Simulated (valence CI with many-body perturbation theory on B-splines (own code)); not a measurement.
Level structure of Md LXIX

Computed by valence CI with perturbative core correlation (CI+MBPT): five valence electrons over a frozen Dirac-Fock core [Ar] 3d10, radial functions for each j: 9 s, 9 p, 8 d, 6 f, 3 g, 1 h, with the one-electron correlation potential Σ1, the two-electron term Σ2, the three-electron term Σ3, Breit, model QED; selected CI, second order for the rest (own B-spline code, finite nucleus).

No measured spectrum was set against this ion. As an estimate, large intervals hold to a few tenths of a per cent, small ones and those within an open d or f shell to about a per cent. Among the levels kept, up to 540 cm⁻¹ of a level comes from second order outside the variational space, and about a tenth of that is noise between levels of different J, which matters for small intervals.

Levels 46 to 59 of 59, with energies above the lowest level, (4s^2 4p1/2^2 4p3/2) J=3/2. "Leading %" is the weight of the configuration and term that name the level; weights of strongly mixed levels are sums over their largest components and can fall short. In the jj column 3d3/2^4 stands for four electrons in 3d with j = 3/2. Lifetimes count E1, E2, E3, M1 and M2 decay at the calculated energies, and are blank where another channel may lead or the interval is too uncertain; long ones can be off by a factor of two.

| No. | Configuration | Term | J | E (× 10³ cm⁻¹) | Leading % | g | Leading jj | Lifetime |
| --- | --- | --- | --- | --- | --- | --- | --- | --- |
| 46 | 4s²4p4d² | ⁴G° | 7/2 | 9100.1 | 46 | 1.006 | 4s^2 4p1/2 4d3/2 4d5/2 (87 %) | 1.36 ps |
| 47 | 4s²4p4d² | ²D° | 5/2 | 9121.9 | 22 | 1.035 | 4s^2 4p1/2 4d3/2 4d5/2 (89 %) | 712 fs |
| 48 | 4s²4p4d² | ²H° | 9/2 | 9130.7 | 45 | 0.995 | 4s^2 4p1/2 4d3/2 4d5/2 (78 %) | 2.77 ps |
| 49 | 4s²4p4d² | ⁴D° | 3/2 | 9160.4 | 40 | 1.132 | 4s^2 4p1/2 4d3/2 4d5/2 (95 %) | 647 fs |
| 50 | 4s²4p4d² | ⁴P° | 1/2 | 9179.1 | 49 | 1.778 | 4s^2 4p1/2 4d3/2 4d5/2 (98 %) | 644 fs |
| 51 | 4s²4p²4f | ⁴G° | 7/2 | 9309.0 | 37 | 0.995 | 4s^2 4p1/2 4p3/2 4f5/2 (68 %) | 170 fs |
| 52 | 4s²4p²4f | ⁴G° | 5/2 | 9309.1 | 37 | 0.949 | 4s^2 4p1/2 4p3/2 4f5/2 (82 %) | 451 fs |
| 53 | 4s²4p²4f | ²G° | 7/2 | 9317.3 | 40 | 1.020 | 4s^2 4p1/2 4p3/2 4f5/2 (66 %) | 140 fs |
| 54 | 4s²4p²4f | ⁴F° | 3/2 | 9332.3 | 70 | 0.570 | 4s^2 4p1/2 4p3/2 4f5/2 (96 %) | 770 fs |
| 55 | 4s²4p²4f | ²F° | 5/2 | 9336.8 | 29 | 1.007 | 4s^2 4p1/2 4p3/2 4f5/2 (51 %) | 94.8 fs |
| 56 | 4s²4p4d² | ²P° | 3/2 | 9414.8 | 18 | 1.168 | 4s^2 4p1/2 4d3/2 4d5/2 (64 %) | 68.7 fs |
| 57 | 4s²4p²4f | ²H° | 9/2 | 9432.8 | 38 | 1.025 | 4s^2 4p1/2 4p3/2 4f5/2 (73 %) | 489 fs |
| 58 | 4s²4p²4f | ²F° | 5/2 | 9442.9 | 29 | 1.067 | 4s^2 4p1/2 4p3/2 4f5/2 (54 %) | 95.4 fs |
| 59 | 4s²4p²4f | ²D° | 3/2 | 9460.2 | 34 | 1.095 | 4s^2 4p1/2 4p3/2 4f5/2 (67 %) | 133 fs |

Where two levels of one J and parity lie close, their mixing, g and order are uncertain.

Run time: the run behind this needed 3.8 min of wall time on one thread of Intel Xeon Platinum 8488C (Sapphire Rapids). The host was shared with other jobs, which can slow a run.
